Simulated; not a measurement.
Md3+, configuration [Rn] 5f12. Method: Dirac Kohn-Sham, PBE, spin-unpolarised, spherical densities, point nucleus; open shells fill j = l - 1/2 first; computed with a radial shooting solver on a logarithmic mesh with Libxc functionals.

Spin-orbit splittings of the eigenvalues, e(l+1/2) - e(l-1/2), with zeta = 2 splitting/(2l+1) and mean radii in bohr:

shell  occ.  splitting (eV)  zeta (eV)  <r> j=l-1/2  <r> j=l+1/2
2p        6            6170       4113      0.03875      0.05031
3p        6            1456      971.0       0.1188       0.1395
3d       10           276.9      110.8       0.1196       0.1255
4p        6           397.2      264.8       0.2712       0.3103
4d       10           69.92      27.97       0.3037       0.3148
4f       14           19.54      5.583       0.2971       0.3024
5p        6           103.8      69.17       0.5723       0.6543
5d       10           15.28      6.112       0.7132       0.7409
5f       12           2.265     0.6472        1.021        1.053
6p        6           16.67      11.11        1.346        1.600
6d        0           1.168     0.4672        2.237        2.341
7p        0           2.677      1.784        3.327        3.772

Time and hardware: the calculation behind this took 0.29 s of wall time on one thread of Intel Xeon Platinum 8488C. The host was shared, so the time is rough.
